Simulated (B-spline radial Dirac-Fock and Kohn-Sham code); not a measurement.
How core holes in Es²⁺ decay

System: einsteinium as Es²⁺ in the configuration [Rn] 5f11.

Input of the calculation (task.json; shells as n, l, electrons):

```json
{"items": [{
  "Z": 99,
  "q": 2,
  "cfg": [[1, 0, 2], [2, 0, 2], [2, 1, 6], [3, 0, 2], [3, 1, 6], [3, 2, 10], [4, 0, 2], [4, 1, 6], [4, 2, 10], [4, 3, 14], [5, 0, 2], [5, 1, 6], [5, 2, 10], [5, 3, 11], [6, 0, 2], [6, 1, 6]],
  "A": 252,
  "rrms": 5.8505,
  "do": ["binding", "quiet", "decay"],
  "holes": ["K", "L1", "L2", "L3", "M1", "M2", "M3", "M4", "M5", "N1", "N2", "N3", "N4", "N5", "N6", "N7"]
}]}
```

Launch: `python xray_run.py task.json out`

These are calculated numbers from a radial finite-basis atomic code; the model is independent-particle radiative and Coulomb Auger rates from relativistic LDA hole-state orbitals, with Dirac-Fock energies.

Partial widths are in eV. Coster-Kronig decay leaves a hole in the same principal shell; its rates are the weakest part of the model, often 1.5 to 2.5 times too large and more for N holes. Holes without an open Auger channel, or with an unreliable SCF state, are not listed.

```tsv
hole	radiative	Auger	Coster-Kronig	total	fluorescence yield	lifetime (fs)
K (1s)	122	2.36	0	124	0.981	0.00531
L1 (2s)	3.59	2.35	11.4	17.3	0.207	0.0380
L2 (2p1/2)	6.11	3.15	2.70	12.0	0.511	0.0550
L3 (2p3/2)	5.04	4.98	0	10.0	0.503	0.0657
M1 (3s)	0.183	1.83	18.4	20.4	0.00899	0.0323
M2 (3p1/2)	0.193	1.92	13.7	15.8	0.0122	0.0416
M3 (3p3/2)	0.218	2.86	8.88	12.0	0.0182	0.0550
M4 (3d3/2)	0.299	3.96	0.436	4.70	0.0636	0.140
M5 (3d5/2)	0.273	4.27	0	4.55	0.0601	0.145
N1 (4s)	0.0123	0.581	15.1	15.7	0.000785	0.0420
N2 (4p1/2)	0.0147	0.624	11.7	12.3	0.00120	0.0534
N3 (4p3/2)	0.00994	0.720	8.42	9.15	0.00109	0.0719
N4 (4d3/2)	0.00697	0.860	5.27	6.14	0.00113	0.107
N5 (4d5/2)	0.00538	0.983	5.74	6.73	0.000800	0.0978
```
